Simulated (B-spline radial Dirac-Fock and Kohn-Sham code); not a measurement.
**Form factor and incoherent scattering function of Bh**

System: the free bohrium atom, configuration [Rn] 5f14 6d6 7s1 (an excited configuration).

The run's input, task.json:

```json
{"items": [{
  "Z": 107,
  "q": 0,
  "cfg": [[1, 0, 2], [2, 0, 2], [2, 1, 6], [3, 0, 2], [3, 1, 6], [3, 2, 10], [4, 0, 2], [4, 1, 6], [4, 2, 10], [4, 3, 14], [5, 0, 2], [5, 1, 6], [5, 2, 10], [5, 3, 14], [6, 0, 2], [6, 1, 6], [6, 2, 6], [7, 0, 1]],
  "A": 270,
  "rrms": 5.9733,
  "do": ["scatter"],
  "s": [0.0, 0.05, 0.1, 0.15, 0.2, 0.25, 0.3, 0.35, 0.4, 0.45, 0.5, 0.6, 0.7, 0.8, 0.9, 1.0, 1.1, 1.2, 1.4, 1.6, 1.8, 2.0, 2.5, 3.0, 3.5, 4.0, 5.0, 6.0],
  "pz": [0, 0.1, 0.15, 0.21, 0.31, 0.46, 0.67, 0.98, 1.4, 2.1, 3.1, 4.5, 6.5, 9.5, 14.0, 20.0, 30.0, 44.0, 64.0, 93.0, 140.0],
  "hv_scatter": [5000, 8047.8, 17479.3, 20000, 50000, 100000, 500000, 1000000]
}]}
```

Launch: `python xray_run.py task.json out`

Model: relativistic Hartree-Fock (Dirac-Fock) wave functions, averaged over the configuration. Program: a B-spline atomic structure program. f₀ is the Fourier transform of the spherical electron density, S the Waller-Hartree incoherent function, and s = sin θ/λ. The electron scattering factor follows from the Mott-Bethe formula f_e = 0.023934 Å⁻¹·(Z − f₀)/s².

```csv
s (Å⁻¹),f₀,S,f_e (Å)
0,107.000,0.000,–
0.05,105.527,1.826,14.101
0.1,101.758,5.525,12.545
0.15,96.902,9.132,10.741
0.2,91.784,12.464,9.105
0.25,86.755,15.641,7.753
0.3,81.942,18.634,6.664
0.35,77.398,21.434,5.784
0.4,73.149,24.075,5.064
0.45,69.210,26.581,4.466
0.5,65.580,28.960,3.965
0.6,59.199,33.346,3.178
0.7,53.853,37.327,2.596
0.8,49.363,41.011,2.155
0.9,45.566,44.435,1.815
1,42.322,47.607,1.548
1.1,39.514,50.558,1.335
1.2,37.044,53.326,1.163
1.4,32.808,58.358,0.906
1.6,29.173,62.638,0.728
1.8,25.945,66.149,0.599
2,23.087,69.056,0.502
2.5,17.699,74.920,0.342
3,14.578,79.844,0.246
3.5,12.734,84.033,0.184
4,11.312,87.414,0.143
5,8.724,92.155,0.094
6,6.742,95.320,0.067
```

f₀ starts at the number of electrons, 107, and has fallen to half at s ≈ 0.71 Å⁻¹. The sum of ⟨r²⟩ over the electrons is 83.57 bohr². It fixes the forward electron scattering factor, f_e(0) = (a₀/3)Σ⟨r²⟩ = 14.741 Å.

Values without a named source are computed, but for edge energies of neutral atoms, which are taken from tables.
